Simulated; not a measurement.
Reactions of CH$_{5}$FINOZr, SMILES `C[O][Zr]([NH2])([F])[I]`.

Isolated molecules relaxed with PBE0-D4/def2-TZVP; ΔE leaves out vibrations. CCSD(T)/CBS adds triple-zeta CCSD(T) − MP2 to the extrapolated MP2 energy (def2 sets, frozen cores). This one scheme is used for every species. DFT in def2-TZVPP. B3LYP here is the variant with VWN-RPA as its local correlation; programs differ in this. def2 core potentials past Kr. For I, Ti, Zr outer-core shells are correlated without core-valence functions, which leaves a few kJ/mol of doubt a bond. Scalar relativity is left out up to krypton. One conformer a species, not always the lowest.

```
                                                                                                       reaction  CCSD/CBS(def2) (kcal/mol)  B3LYP-D4 (kcal/mol)  CCSD(T)/CBS(def2) (kcal/mol)
                                            `C[O][Zr]([NH2])([F])[I]` + HCl → `[NH2][Zr]([F])([Cl])[I]` + CH₃OH                       -3.1                 -2.8                          -3.1
`C[O][Zr]([NH2])([F])[I]` + `[OH][Ti]([Cl])([Cl])[Cl]` → `C[O][Zr]([NH2])([OH])[F]` + `[Cl][Ti]([Cl])([Cl])[I]`                        7.7                  6.1                           5.1
        `C[O][Zr]([NH2])([F])[I]` + `[NH2][Al]([NH2])[Cl]` → `[NH2][Zr]([F])([Cl])[I]` + `C[O][Al]([NH2])[NH2]`                        6.9                  6.3                           6.9
                          `C[O][Zr]([NH2])([F])[I]` + `N[SiH](F)S` → `[NH2][Zr]([NH2])([F])[I]` + `CO[SiH](F)S`                       10.8                 11.1                          11.0
```

Largest T1 diagnostic: 0.024, for `[OH][Ti]([Cl])([Cl])[Cl]`.

Wall-clock times of runs on species here (2 to 12 atoms): PBE0-D4/def2-TZVPP single point (12 runs), 0.2 to 11 s each on 2 to 4 threads, plus one NVIDIA H100 GPU for one of the runs; PBE0-D4/def2-TZVP vibrational analysis (10 runs), 1.5 s to 2.9 min each on 2 to 4 threads, plus one NVIDIA H100 GPU for one of the runs. They ran on various AMD EPYC, Arm Neoverse and Intel Xeon processors (where recorded). Some hosts and some GPUs were shared, so the times are rough. The program was a development build.
